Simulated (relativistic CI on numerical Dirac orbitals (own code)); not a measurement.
# Slater and spin-orbit integrals, Rf⁸⁵⁺

Computed by Dirac-Coulomb-Breit CI, separate exchange-only KLI orbitals for each configuration, a model potential for QED, unscaled Slater integrals (own radial code, finite nucleus).

Slater integrals F^k, G^k are unscaled and averaged over j, outside the closed core [Ne]; ζ comes from projecting the Hamiltonian with its Breit term on Σ l·s of the shell.

- 3s2 3p6 3d: ζ(3d) = 1.2029e+06 cm⁻¹; <r>(3d) = 0.1094, <r^2>(3d) = 0.01383 (bohr units).
- 3s2 3p5 3d2: ζ(3p) = 1.0302e+07, F^2(3d,3d) = 934750, F^4(3d,3d) = 604400, F^2(3p,3d) = 810880, G^1(3p,3d) = 855920, G^3(3p,3d) = 570980, ζ(3d) = 1.1974e+06 cm⁻¹; <r>(3p) = 0.1194, <r^2>(3p) = 0.01672, <r>(3d) = 0.1094, <r^2>(3d) = 0.01384 (bohr units).
- 3s 3p6 3d2: F^2(3d,3d) = 934630, F^4(3d,3d) = 604320, G^2(3s,3d) = 714750, ζ(3d) = 1.2017e+06 cm⁻¹; <r>(3s) = 0.1159, <r^2>(3s) = 0.01551, <r>(3d) = 0.1094, <r^2>(3d) = 0.01385 (bohr units).

Q: Give the Racah parameters of the d shell in 3s2 3p5 3d2.

A: B = F²/49 − 5F⁴/441 = 12224 cm⁻¹ and C = 35F⁴/441 = 47968 cm⁻¹.

Averages of the first 10 configurations, taken without configuration mixing, which lowers the lowest level and can move excited configurations by several eV; other configurations of the list can lie among them:

```json
{"Configuration": "3s2 3p6 3d", "Parity": "even", "States": "10", "Average energy above the lowest level (eV)": "225.2"}
{"Configuration": "3s2 3p5 3d2", "Parity": "odd", "States": "270", "Average energy above the lowest level (eV)": "1510.6"}
{"Configuration": "3s 3p6 3d2", "Parity": "even", "States": "90", "Average energy above the lowest level (eV)": "3174.8"}
{"Configuration": "3s2 3p6 4s", "Parity": "even", "States": "2", "Average energy above the lowest level (eV)": "4547.4"}
{"Configuration": "3s2 3p6 4p", "Parity": "odd", "States": "6", "Average energy above the lowest level (eV)": "5194.3"}
{"Configuration": "3s2 3p6 4d", "Parity": "even", "States": "10", "Average energy above the lowest level (eV)": "5717.5"}
{"Configuration": "3s2 3p5 3d 4s", "Parity": "odd", "States": "120", "Average energy above the lowest level (eV)": "5818.3"}
{"Configuration": "3s2 3p6 4f", "Parity": "odd", "States": "14", "Average energy above the lowest level (eV)": "5966.1"}
{"Configuration": "3s2 3p5 3d 4p", "Parity": "even", "States": "360", "Average energy above the lowest level (eV)": "6465.7"}
{"Configuration": "3p6 3d3", "Parity": "even", "States": "120", "Average energy above the lowest level (eV)": "6142.5"}
```

Timing: the calculation behind this needed 0.97 s of wall time on one thread of Arm Neoverse N1. The host was shared, so the time is rough.
